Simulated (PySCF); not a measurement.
³³S chemical shifts

PySCF 2.14.0 with density-fitted response routines calculation with coordinates at the GFN2-xTB level and shieldings: GIAO PBE0/pcSseg-1; no solvent model, relativity neglected, equivalent nuclei averaged, a single conformation.

Shieldings were converted by a linear fit to measured shifts: ³³S: δ = 158.28 − 0.937σ (rms 33.3 ppm, 20 shifts vs sulfate, solution or neat liquid). A few per cent of atoms miss by over 2 rms, more outside the fitted compound classes.

Problem. Give the ³³S shifts of `CC(C)[C@@H]1C[Si@H](F)CC1=S`.

Solution. 
```tsv
compound	environment	δ (ppm)
CC(C)[C@@H]1C[Si@H](F)CC1=S	thione sulfur	590
```

Problem. Match the shifts 584, 11, -274, -426, -467, -514 ppm to `C#C[SiH2][Si@]1([SiH3])[SiH2]CS1`, `C[C@@H]1[C@@H](F)[C@]12CC[SiH2]CS2`, `C=CC[C@@]1(F)CS[SiH2][C@H]1C`, `CCC[C@@H]1C[Si@@H](F)CC1=S`, `CC#C[Si@H](F)C(C)(C)CS`, `O=S(=O)(O)[C@H]1CC[SiH2]C1`.

Solution. 584: CCC[C@@H]1C[Si@@H](F)CC1=S (thione sulfur); 11: O=S(=O)(O)[C@H]1CC[SiH2]C1 (sulfonyl sulfur); -274: C[C@@H]1[C@@H](F)[C@]12CC[SiH2]CS2 (sulfide sulfur); -426: CC#C[Si@H](F)C(C)(C)CS (thiol sulfur); -467: C#C[SiH2][Si@]1([SiH3])[SiH2]CS1 (sulfur bonded to C, Si, in a 4-membered ring); -514: C=CC[C@@]1(F)CS[SiH2][C@H]1C (sulfur bonded to C, Si, in a 5-membered ring).

Run times: 7 timed runs behind this (PBE0/pcSseg-1 NMR shielding; inputs of 18 to 23 atoms) took 55 s to 3.4 min of wall time each (median 2.4 min), on one thread of various Arm Neoverse and Intel Xeon processors. The hosts were shared, so the times are rough.
